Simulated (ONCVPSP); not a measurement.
# fermium: ONCV pseudisation with PBE, scalar-relativistic reference atom.

ONCVPSP 4.0.1 was run on this input:

```
# ATOM AND REFERENCE CONFIGURATION
# atsym  z   nc   nv     iexc    psfile
  Fm 100.00   13    4        4      upf
#
#   n    l    f
    1    0    2.00
    2    0    2.00
    2    1    6.00
    3    0    2.00
    3    1    6.00
    3    2   10.00
    4    0    2.00
    4    1    6.00
    4    2   10.00
    4    3   14.00
    5    0    2.00
    5    1    6.00
    5    2   10.00
    5    3   12.00
    6    0    2.00
    6    1    6.00
    7    0    2.00
#
# PSEUDOPOTENTIAL AND OPTIMIZATION
# lmax
    3
#
#   l,   rc,      ep,       ncon, nbas, qcut
    0    2.35    0.00    5    9    5.00
    1    2.65    0.00    4    7    4.30
    2    2.80    0.41    5    9    3.30
    3    1.15    0.00    4    8   12.00
#
# LOCAL POTENTIAL
# lloc, lpopt,  rc(5),   dvloc0
    4    5    1.10    2.00
#
# VANDERBILT-KLEINMAN-BYLANDER PROJECTORs
# l, nproj, debl
    0    2    1.30
    1    3    0.70
    2    3    3.00
    3    2    2.20
#
# MODEL CORE CHARGE
# icmod, fcfact, rcfact
    1    0.25    0.00
#
# LOG DERIVATIVE ANALYSIS
# epsh1, epsh2, depsh
   -4.00    5.00    0.02
#
# OUTPUT GRID
# rlmax, drl
    6.00    0.01
#
# TEST CONFIGURATIONS
# ncnf
    4
# nvcnf
#   n    l    f
    4
    5    3   12.00
    6    0    2.00
    6    1    6.00
    7    0    1.00
#
    4
    5    3   12.00
    6    0    2.00
    6    1    6.00
    7    0    0.00
#
    4
    5    3   11.00
    6    0    2.00
    6    1    6.00
    7    0    0.00
#
    4
    5    3   12.00
    6    0    1.00
    6    1    6.00
    7    0    2.00
#
```

Command:

```bash
oncvpsp.x < Fm.dat > Fm.out
```

The program printed (shortened: citation, most of the input echo, consistency checks and plot data are left out):

```
ONCVPSP  (Optimized Norm-Conservinng Vanderbilt PSeudopotential)
scalar-relativistic version 4.0.1

#   n    l    f        energy (Ha)
    1    0    2.00    -5.2549297E+03
    2    0    2.00    -1.0153378E+03
    2    1    6.00    -8.1376336E+02
    3    0    2.00    -2.6292653E+02
    3    1    6.00    -2.0810642E+02
    3    2   10.00    -1.6706010E+02
    4    0    2.00    -7.0082277E+01
    4    1    6.00    -5.2268917E+01
    4    2   10.00    -3.6629358E+01
    4    3   14.00    -2.0812459E+01
    5    0    2.00    -1.6068492E+01
    5    1    6.00    -1.0366895E+01
    5    2   10.00    -5.0159040E+00
    5    3   12.00    -1.8262801E-01
    6    0    2.00    -2.2074370E+00
    6    1    6.00    -9.1502513E-01
    7    0    2.00    -1.4871187E-01

Reference configufation results
  iterations    36
  all-electron total energy (Ha)   -3.47336485D+04

Begin loop to  construct optimized pseudo wave functions
and semi-local pseudopoentials for all angular momenta

Calculating optimized projector #   1

 for l=   0

    Fraction of norm inside rc  0.987328
    Optimizing pswf for qcut=   5.00 a_B^-1,  ecut=  12.52 Ha
    Residual kinetic energy error=  4.85D-05 Ha

    Energy error per electron        Cutoff
         Ha          eV             Ha
         0.01000     0.27211        4.50
         0.00100     0.02721        9.34
         0.00010     0.00272       11.76
         0.00001     0.00027       36.21

Calculating optimized projector #   2

 for l=   0

    Fraction of norm inside rc  0.110720
    Optimizing pswf for qcut=   5.00 a_B^-1,  ecut=  12.52 Ha
    Residual kinetic energy error=  4.96D-05 Ha

    Energy error per electron        Cutoff
         Ha          eV             Ha
         0.01000     0.27211        2.90
         0.00100     0.02721        8.81
         0.00010     0.00272       11.69
         0.00001     0.00027       28.09

WARNING wellstate: negative energy specified for n= 7 l=  1
WARNING scattering state with energy  0.25000000
WARNING will be used for the first projector

   Wellstate for l =  1  n =  7
     eigenvalue =   0.2500
     asymptotic potential =   0.7500
     half-point radius =  4.3148

   Wellstate for l =  1  n =  8
     eigenvalue =   0.9500
     asymptotic potential =   1.4500
     half-point radius =  5.1824

Calculating optimized projector #   1

 for l=   1

    Fraction of norm inside rc  0.951201
    Optimizing pswf for qcut=   4.30 a_B^-1,  ecut=   9.24 Ha
    Residual kinetic energy error=  7.00D-06 Ha

    Energy error per electron        Cutoff
         Ha          eV             Ha
         0.01000     0.27211        5.10
         0.00100     0.02721        6.67
         0.00010     0.00272        8.03
         0.00001     0.00027        9.48

Calculating optimized projector #   2

 for l=   1

    Fraction of norm inside rc  0.176253
    Optimizing pswf for qcut=   4.30 a_B^-1,  ecut=   9.24 Ha
    Residual kinetic energy error=  2.21D-05 Ha

    Energy error per electron        Cutoff
         Ha          eV             Ha
         0.01000     0.27211        4.49
         0.00100     0.02721        6.19
         0.00010     0.00272        7.41
         0.00001     0.00027       16.41

Calculating optimized projector #   3

 for l=   1

    Fraction of norm inside rc  0.190353
    Optimizing pswf for qcut=   4.30 a_B^-1,  ecut=   9.24 Ha
    Residual kinetic energy error=  5.30D-05 Ha

    Energy error per electron        Cutoff
         Ha          eV             Ha
         0.01000     0.27211        4.66
         0.00100     0.02721        6.31
         0.00010     0.00272        7.70
         0.00001     0.00027       16.32

WARNING wellstate: moderately localized bound state found for n= 6 l=  2
WARNING scattering state with energy  0.05000000
WARNING will be used for the first projector

   Wellstate for l =  2  n =  7
     eigenvalue =   0.0500
     asymptotic potential =   0.5500
     half-point radius = 30.7299

   Wellstate for l =  2  n =  9
     eigenvalue =   3.0500
     asymptotic potential =   3.5500
     half-point radius =  4.7879

   Wellstate for l =  2  n = 11
     eigenvalue =   6.0500
     asymptotic potential =   6.5500
     half-point radius =  4.9298

Calculating optimized projector #   1

 for l=   2

    Fraction of norm inside rc  0.082058
    Optimizing pswf for qcut=   3.30 a_B^-1,  ecut=   5.44 Ha
    Residual kinetic energy error=  3.40D-04 Ha

    Energy error per electron        Cutoff
         Ha          eV             Ha
         0.01000     0.27211        2.75
         0.00100     0.02721        4.67
         0.00010     0.00272        8.07
         0.00001     0.00027       30.58

Calculating optimized projector #   2

 for l=   2

    Fraction of norm inside rc  0.201567
    Optimizing pswf for qcut=   3.30 a_B^-1,  ecut=   5.44 Ha
    Residual kinetic energy error=  7.16D-02 Ha

    Energy error per electron        Cutoff
         Ha          eV             Ha
         0.01000     0.27211        6.44
         0.00100     0.02721       10.87
         0.00010     0.00272       24.23
         0.00001     0.00027       42.98

Calculating optimized projector #   3

 for l=   2

    Fraction of norm inside rc  0.122449
    Optimizing pswf for qcut=   3.30 a_B^-1,  ecut=   5.44 Ha
    Residual kinetic energy error=  1.32D+00 Ha

    Energy error per electron        Cutoff
         Ha          eV             Ha
         0.01000     0.27211        9.69
         0.00100     0.02721       13.62
         0.00010     0.00272       45.38
         0.00001     0.00027       58.02

   Wellstate for l =  3  n =  6
     eigenvalue =   2.0174
     asymptotic potential =   2.5174
     half-point radius =  2.4709

Calculating optimized projector #   1

 for l=   3

    Fraction of norm inside rc  0.619659
    Optimizing pswf for qcut=  12.01 a_B^-1,  ecut=  72.07 Ha
    Residual kinetic energy error=  4.33D-04 Ha

    Energy error per electron        Cutoff
         Ha          eV             Ha
         0.01000     0.27211       58.23
         0.00100     0.02721       68.40
         0.00010     0.00272      140.86
         0.00001     0.00027      211.52

Calculating optimized projector #   2

 for l=   3

    Fraction of norm inside rc  0.118651
    Optimizing pswf for qcut=  12.01 a_B^-1,  ecut=  72.07 Ha
    Residual kinetic energy error=  3.15D-04 Ha

    Energy error per electron        Cutoff
         Ha          eV             Ha
         0.01000     0.27211       55.91
         0.00100     0.02721       67.33
         0.00010     0.00272       86.36
         0.00001     0.00027      151.91

Construct Vanderbilt / Kleinmman-Bylander projectors

B matrix Hermiticity error, ll=   0
   1   2    2.3441E-04

  Orthonormal projector coefficients  1.4918E+01  1.6105E+00

B matrix Hermiticity error, ll=   1
   1   2    1.3658E-04
   1   3   -2.0475E-04
   2   3    4.3423E-05

  Orthonormal projector coefficients  1.2292E+01  1.9610E+00  3.7638E-01

B matrix Hermiticity error, ll=   2
   1   2   -5.5245E-05
   1   3   -9.6193E-05
   2   3   -2.0729E-04

  Orthonormal projector coefficients  5.6922E+01  9.6843E+00  1.6158E+00

B matrix Hermiticity error, ll=   3
   1   2    6.6505E-04

  Orthonormal projector coefficients -7.6151E+00 -2.9226E+00

Model core correction analysis
  based on d2Exc/dn_idn_j

d2excae - all-electron derivatives

   -1.519727D-02   -1.435540D-02   -1.033084D-02   -1.072267D-03
   -1.434817D-02   -2.145588D-02   -1.657328D-02   -1.025708D-03
   -1.032002D-02   -1.659073D-02   -1.923941D-02   -1.919235D-03
   -1.240140D-03   -1.150594D-03   -2.520208D-03   -1.800897D-03

d2excps - pseudofunction derivatives with no core correction

   -2.555470D-02   -2.201093D-02   -1.439082D-02   -1.523152D-03
   -2.200349D-02   -2.487639D-02   -1.666280D-02   -1.406694D-03
   -1.438007D-02   -1.668010D-02   -1.863311D-02   -2.012845D-03
   -1.691413D-03   -1.531420D-03   -2.615341D-03   -1.856107D-03

rms 2nd derivative error    4.109867E-03

Polynomial model core charge

d2excps - pseudofunction derivatives with core correction

   -1.692982D-02   -1.565318D-02   -1.195095D-02   -1.101304D-03
   -1.564604D-02   -1.693857D-02   -1.446796D-02   -8.590720D-04
   -1.194018D-02   -1.448537D-02   -1.754974D-02   -1.893966D-03
   -1.269152D-03   -9.839380D-04   -2.495026D-03   -1.807859D-03

rms 2nd derivative error    1.654625E-03

Pseudoatom total energy -165.140837

Diagnostic tests using Vanderbilt-Kleinman-Bylander pseudopotentials
  1 or more projectors used as specified by nproj input data

   l    rcore       rmatch      e in        delta e   norm test  slope test

   0   2.3602603   2.4319229  -2.2074370   0.0000022   1.0002511   1.0002343
   0   2.3602603   2.4319229  -0.1487119   0.0000007   1.0000195   1.0000147

   1   2.6602320   2.7410024  -0.9150251   0.0000002   1.0001244   1.0001227
   1   2.6602320   2.7410024   0.2500000   0.0000037   1.0001546   1.0001546
   1   2.6602320   2.7410024   0.9500000   0.0000088   1.0001590   1.0001590

   2   2.8073809   2.8926190   0.0500000   0.0000014   1.0000259   1.0000259
   2   2.8073809   2.8926190   3.0500000   0.0000169   1.0001728   1.0001728
   2   2.8073809   2.8926190   6.0500000   0.0001521   1.0003458   1.0003458

   3   1.1513363   1.1862934  -0.1826280   0.0000184   1.0002836   1.0002338
   3   1.1513363   1.1862934   2.0173720  -0.0000547   1.0007113   1.0007113

 Testing for bound ghosts
   n   l    E NL Schr. Eq   E Basis Diag.   E Cutoff

       0                       -4.565447     63.23  WARNING - GHOST(-)
   1   0       -2.207435       -2.207432     63.23
   2   0       -0.148711       -0.134283     63.23

   2   1       -0.915025       -0.915019     43.06

   3   2       -0.018204       -0.008753     70.28

   4   3       -0.182610       -0.173812    293.05

 Testing for highly-localized positive-energy ghosts
       l    <radius>/rc     E Basis Diag.   E Cutoff

       1        0.185547        2.306738     43.06  WARNING - GHOST(+)

       2        0.771370       23.676793     70.28  WARNING - GHOST(+)

       2        0.441318       87.580250     70.28  WARNING - GHOST(+)

Test configuration 0

   n   l     f        eae           eps        diff
   1   0  2.0000-5254.92967512
   2   0  2.0000-1015.33784018
   2   1  6.0000 -813.76335592
   3   0  2.0000 -262.92652620
   3   1  6.0000 -208.10641914
   3   2 10.0000 -167.06009585
   4   0  2.0000  -70.08227655
   4   1  6.0000  -52.26891678
   4   2 10.0000  -36.62935792
   4   3 14.0000  -20.81245903
   5   0  2.0000  -16.06849230
   5   1  6.0000  -10.36689524
   5   2 10.0000   -5.01590398
   5   3 12.0000   -0.18262801   -0.18260956    1.84D-05
   6   0  2.0000   -2.20743700   -2.20743479    2.21D-06
   6   1  6.0000   -0.91502513   -0.91502491    2.25D-07
   7   0  2.0000   -0.14871187   -0.14871121    6.70D-07

    Total energies and differences
      AE_ref= -3.47336485D+04  AE_tst= -3.47336485D+04  dif=  0.00D+00
      PS_ref= -1.65140837D+02  PS_tst= -1.65140837D+02  dif= -4.83D-13
      PSP excitation error=  4.83D-13

Test configuration 1

   n   l     f        eae           eps        diff
   1   0  2.0000-5255.18094973
   2   0  2.0000-1015.58821418
   2   1  6.0000 -814.01373605
   3   0  2.0000 -263.17612330
   3   1  6.0000 -208.35600928
   3   2 10.0000 -167.30970415
   4   0  2.0000  -70.33198841
   4   1  6.0000  -52.51864681
   4   2 10.0000  -36.87907963
   4   3 14.0000  -21.06209887
   5   0  2.0000  -16.31831408
   5   1  6.0000  -10.61691768
   5   2 10.0000   -5.26627206
   5   3 12.0000   -0.43355068   -0.43371023   -1.60D-04
   6   0  2.0000   -2.45999570   -2.45976211    2.34D-04
   6   1  6.0000   -1.16690517   -1.16659407    3.11D-04
   7   0  1.0000   -0.35165283   -0.35163785    1.50D-05

    Total energies and differences
      AE_ref= -3.47336485D+04  AE_tst= -3.47334009D+04  dif=  2.48D-01
      PS_ref= -1.65140837D+02  PS_tst= -1.64893121D+02  dif=  2.48D-01
      PSP excitation error= -1.84D-04

Test configuration 2

   n   l     f        eae           eps        diff
   1   0  2.0000-5255.47234893
   2   0  2.0000-1015.87813076
   2   1  6.0000 -814.30365715
   3   0  2.0000 -263.46479675
   3   1  6.0000 -208.64466993
   3   2 10.0000 -167.59839379
   4   0  2.0000  -70.62082772
   4   1  6.0000  -52.80750920
   4   2 10.0000  -37.16792582
   4   3 14.0000  -21.35081681
   5   0  2.0000  -16.60726614
   5   1  6.0000  -10.90615093
   5   2 10.0000   -5.55597289
   5   3 12.0000   -0.72347468   -0.72391670   -4.42D-04
   6   0  2.0000   -2.75224464   -2.75172924    5.15D-04
   6   1  6.0000   -1.45659337   -1.45577493    8.18D-04

    Total energies and differences
      AE_ref= -3.47336485D+04  AE_tst= -3.47329368D+04  dif=  7.12D-01
      PS_ref= -1.65140837D+02  PS_tst= -1.64428633D+02  dif=  7.12D-01
      PSP excitation error= -4.87D-04

Test configuration 3

   n   l     f        eae           eps        diff
   1   0  2.0000-5256.06439108
   2   0  2.0000-1016.47919129
   2   1  6.0000 -814.90438196
   3   0  2.0000 -264.07516722
   3   1  6.0000 -209.25507415
   3   2 10.0000 -168.20856498
   4   0  2.0000  -71.22974253
   4   1  6.0000  -53.41604216
   4   2 10.0000  -37.77646599
   4   3 14.0000  -21.96037801
   5   0  2.0000  -17.21324790
   5   1  6.0000  -11.50834835
   5   2 10.0000   -6.15071074
   5   3 11.0000   -1.28039072   -1.27842539    1.97D-03
   6   0  2.0000   -3.29092304   -3.29721193   -6.29D-03
   6   1  6.0000   -1.95003181   -1.95208867   -2.06D-03

    Total energies and differences
      AE_ref= -3.47336485D+04  AE_tst= -3.47319384D+04  dif=  1.71D+00
      PS_ref= -1.65140837D+02  PS_tst= -1.63432660D+02  dif=  1.71D+00
      PSP excitation error=  1.94D-03

Test configuration 4

   n   l     f        eae           eps        diff
   1   0  2.0000-5255.41490172
   2   0  2.0000-1015.80851726
   2   1  6.0000 -814.23409512
   3   0  2.0000 -263.38603433
   3   1  6.0000 -208.56584372
   3   2 10.0000 -167.51966868
   4   0  2.0000  -70.54371548
   4   1  6.0000  -52.73059991
   4   2 10.0000  -37.09087267
   4   3 14.0000  -21.27278408
   5   0  2.0000  -16.53072034
   5   1  6.0000  -10.83104886
   5   2 10.0000   -5.48104065
   5   3 12.0000   -0.63120339   -0.63797524   -6.77D-03
   6   0  1.0000   -2.65246415   -2.65880549   -6.34D-03
   6   1  6.0000   -1.32740396   -1.32831589   -9.12D-04
   7   0  2.0000   -0.40736646   -0.40736086    5.60D-06

    Total energies and differences
      AE_ref= -3.47336485D+04  AE_tst= -3.47312277D+04  dif=  2.42D+00
      PS_ref= -1.65140837D+02  PS_tst= -1.62713917D+02  dif=  2.43D+00
      PSP excitation error= -6.12D-03
```

Note: ghosts flagged at negative energy: s at -124.2 eV; GHOST(+) flagged for p at 62.8 eV. A true bound ghost makes a file unfit for plane-wave use.

The run took about 9.1 s on one core of a shared server CPU.
